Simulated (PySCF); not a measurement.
The PySCF input:
```python
from pyscf import gto, scf, dft

mol = gto.Mole()
mol.atom = '''
    S     0.91067831   -0.45184823   -0.02081956
    S    -0.80573747    0.48637639    0.01910795
    H    -1.67905351   -0.55245053    0.02738580
'''
mol.basis = '6-31g'
mol.charge = -1
mol.verbose = 4
mol.build()

mf = dft.RKS(mol)
mf.xc = 'camb3lyp'
mf.kernel()
```

**Question.** What is the nuclear repulsion energy at this geometry? (It doesn't depend on the functional or basis.)

**Answer.** 78.7452 Eh

**Question.** Give the number of basis functions at the level CAMB3LYP/6-31G.

**Answer.** 28

**Question.** Predict the HOMO-LUMO gap from CAMB3LYP/6-31G.

**Answer.** 7.77 eV. The LUMO lies above zero, so it is unbound, and this gap reflects the small basis rather than a property of the anion. Diffuse functions would lower the LUMO strongly.

**Question.** Predict the HOMO energy from CAMB3LYP/6-31G.

**Answer.** -0.29 eV. Without diffuse functions, 6-31G binds an anion's outer electrons too weakly, so this level lies too high for the functional.
